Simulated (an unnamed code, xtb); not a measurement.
PBE against CCSD(T) for BH2Cl, multiplicity 1. Each level is taken at its own relaxed geometries (xtb for GFN1-xTB, GFN2-xTB; the unnamed code for the rest; where no basis is named, def2-TZVP; correlated levels with the program's default frozen cores; DFT functionals carry a dispersion term only where D3 is named; B3LYP without a tag has the VWN-RPA local term).

The structure compared is the lowest at CCSD(T) among those that both levels reach and that pass the checks made (modes over 15 cm⁻¹, clear bonding, no singlet with degenerate open orbitals and, where defined, T1 under 0.022 for singlets or 0.03 for open shells and <S²> within 0.1 of the pure value). Its geometry at CCSD(T):

```xyz
4

B      0.0598     0.0000    -0.1437
Cl    -0.6095     0.0000     1.4651
H     -0.6940     0.0000    -1.0638
H      1.2437     0.0000    -0.2577
```
Charge 0, spin multiplicity 1.

| quantity | GFN1-xTB | GFN2-xTB | B3LYP/6-31G* | HF | PBE | MP2 | CCSD(T) | PBE − CCSD(T) |
|---|---|---|---|---|---|---|---|---|
| mean B–H bond (Å) | 1.183 | 1.172 | 1.189 | 1.182 | 1.197 | 1.186 | 1.189 | +0.007 |
| mean Cl–B bond (Å) | 1.728 | 1.674 | 1.752 | 1.751 | 1.741 | 1.737 | 1.743 | -0.001 |
| highest mode (cm⁻¹) | 2581 | 2649 | 2771 | 2821 | 2665 | 2785 | 2744 | -78 |
| harmonic zero-point energy (kcal/mol) | 12.78 | 12.78 | 13.42 | 13.85 | 12.90 | 13.54 | 13.36 | -0.46 |

The ab initio and DFT runs are restricted. Only some starts were tried; other isomers or loose complexes may lie lower. Modes are matched by rank, not by symmetry. 

CCSD(T) is a level with limits of its own, so these are differences from it and not errors. Differences are taken before rounding.
Bonds are judged by distance (1.2 times the sum of covalent radii, 1.32 for bridging hydrogen, 1.5 where pieces are held stiffly; atoms across a flat four-ring of two O, N, S or halogen bridges, and doubly bridged s-block atoms, are not joined).
